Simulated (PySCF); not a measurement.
A side-by-side comparison of computed properties.

First species: C₆H₉NSi.
Z-matrix (Å and degrees, PBE0-D3(BJ)/def2-SVP geometry), rows numbered from 1:
```
Si
C   1  1.8962
C   2  1.4979  1  111.49
C   3  1.4034  2  121.38  1    89.04
C   4  1.3898  3  119.04  2  -178.18
C   5  1.3932  4  118.89  3     0.12
C   6  1.3935  5  117.85  4     0.02
N   7  1.3295  6  123.65  5     0.01
H   1  1.4958  2  109.66  3   -63.02
H   1  1.4961  2  109.86  3   177.60
H   1  1.4920  2  110.28  3    56.97
H   2  1.1013  1  108.35  3   123.18
H   2  1.1004  1  107.69  3  -119.57
H   4  1.0925  3  120.10  2     1.91
H   5  1.0930  4  120.38  3  -179.79
H   6  1.0917  5  121.53  4  -179.91
H   7  1.0965  6  120.15  5  -179.92
```

Second species: Ga(SbMe3)H3, C3H12GaSb.
SMILES: `[H][Ga]([H])([H])<-[Sb]([CH3])([CH3])[CH3]`

Levels: PBE0/def2-SVPD for dipole moment, HOMO energy, LUMO energy, HOMO–LUMO gap and static isotropic polarisability; TDDFT PBE0/def2-SVPD for lowest singlet excitation; TDA PBE0/def2-SVPD for lowest triplet excitation (Tamm–Dancoff). Geometries: PBE0-D3(BJ)/def2-SVP. All species are isolated and taken at one optimised geometry (atoms past krypton carry core potentials, spin–orbit coupling is left out); the electronic structure was computed with PySCF and density fitting.

Dipoles, sizes and rotational constants follow the conformer. The torsions of the flexible species, by atom-mapped SMILES:
- `[SiH3:1][CH2:2][c:3]1[cH:4][cH:5][cH:6][cH:7][n:8]1`: Si1–C2–C3–C4 89°

| property | column X | column Y |
| --- | --- | --- |
| dipole moment | 1.93 D | 4.92 D |
| HOMO energy | -7.20 eV | -7.34 eV |
| LUMO energy | -0.85 eV | -0.06 eV |
| HOMO–LUMO gap | 6.35 eV | 7.28 eV |
| lowest singlet excitation | 4.87 eV | 6.24 eV |
| lowest triplet excitation (Tamm–Dancoff) | 4.10 eV | 5.42 eV |
| static isotropic polarisability | 104.5 au | 120.9 au |

Q: Which column belongs to which species?

A: Column X is the first species and column Y the second. The first has 17 atoms and 66 electrons, the second 17 and 112.

Q: How does each property change from the first species to the second?

A: dipole moment +2.99 D; HOMO energy -0.14 eV; LUMO energy +0.79 eV; HOMO–LUMO gap +0.93 eV; lowest singlet excitation +1.37 eV; lowest triplet excitation (Tamm–Dancoff) +1.32 eV; static isotropic polarisability +16.4 au.

On the first: In atomic units the dipole is 0.76 e·bohr (1 au = 2.5417 D). The 10 singlets span 4.87 to 7.38 eV, and their oscillator strengths add up to 1.08.

On the second: The vertical singlet–triplet gap S1 − T1 is 0.82 eV (TDDFT singlet less Tamm–Dancoff triplet). The dipole equals about 16.4 × 10⁻³⁰ C·m (1 D = 3.33564 × 10⁻³⁰ C·m). Atoms past krypton carry effective core potentials; spin–orbit coupling is left out.

Of two timed runs behind this (TDDFT PBE0/def2-SVPD; inputs of 17 atoms), the shorter took 75 s of wall time and the longer 4.4 min, on one thread of Arm Neoverse V1 (where recorded). Some hosts were shared with other jobs.
